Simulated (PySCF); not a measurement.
**[Gd(NC)2]+ at several levels of theory**

Computed with PySCF 2.14.0 (density fitting, no spin-orbit coupling) at the geometry relaxed with PBE0:

```xyz
5
[Gd(NC)2]+ (singlet in the valence; each metal's 4f electrons, 7 of them, lie in its core potential, out of spins and levels)
Gd    0.0000    0.0000   -0.5730
N     1.7510    0.0000    0.6289
C     2.7218    0.0000    1.3302
N    -1.7510    0.0000    0.6289
C    -2.7218    0.0000    1.3302
```

| level | basis | state | HOMO (eV) | gap (eV) | charge on Gd1 (e) | population of f-type functions on Gd1 (polarisation alone where 4f lies in the core) | dipole about the centre of mass (D) | largest force component (eV/Å) |
| --- | --- | --- | --- | --- | --- | --- | --- | --- |
| PBE0 | Gd lcecp-1-SVP with ECP53, N def2-SVP, C def2-SVP | singlet | -12.79 | 4.49 | 1.60 | 0.05 | 7.66 | 0.00 |
| TPSS | the same | singlet | -11.42 | 2.58 | 1.54 | 0.05 | 7.42 | 0.86 |
| M06-L | the same | singlet | -11.44 | 3.16 | 1.69 | 0.05 | 7.78 | 0.44 |

In the lcecp rows the 4f levels are missing from HOMO and gap, and the state counts the valence alone.

Charges are Mulliken's, which hang on the basis. The relaxation used the grid (50, 194), these runs (75, 302) or, all-electron (x2c bases, spin-free X2C Hamiltonian), (99, 590).

Q: What does PBE0 with Gd lcecp-1-TZVP with ECP53, N def2-TZVP, C def2-TZVP give here?

A: state singlet, HOMO (eV) -12.88, gap (eV) 4.64, charge on Gd1 (e) 1.88, population of f-type functions on Gd1 (polarisation alone where 4f lies in the core) 0.05, dipole about the centre of mass (D) 7.68, largest force component (eV/Å) 0.69. Time: 7.4 s on 2 threads of Intel(R) Xeon(R) 6975P-C (Granite Rapids), on a shared host, from free ions and atoms.

In the first row's basis the gap widens with exact exchange: 2.6 to 3.2 eV for TPSS, M06-L (none); 4.5 eV for PBE0 (a fixed share).

An lcecp potential fixes the number of 4f electrons, so in runs with it no electron can move into or out of that shell.
